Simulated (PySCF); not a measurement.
The numbers are results of PySCF 2.14.0 with B3LYP-D3(BJ)/def2-TZVP // PBE-D3(BJ)/def2-SVP, not measurements. Isolated molecules, 0 K electronic values unless said otherwise. One relaxed conformer stands for a flexible species; it need not be the lowest. B3LYP has the VWN-RPA correlation part, as in Gaussian. 

Reference species: [Au(CO)(OH)] (neutral, multiplicity 1).

```json
{
  "coordination_number": "2",
  "mean_distance_from_the_central_atom_to_its_bonded_neighbours": "1.911 Å"
}
```

Changed species: [Au(CO)(H)] (L = CO, X = H; the reference has L = CO, X = OH).

Q: What does the change do to the coordination number and mean distance from the central atom to its bonded neighbours?

A: the coordination number stays essentially unchanged; the mean distance from the central atom to its bonded neighbours falls by 0.113 Å, to 1.798 Å.
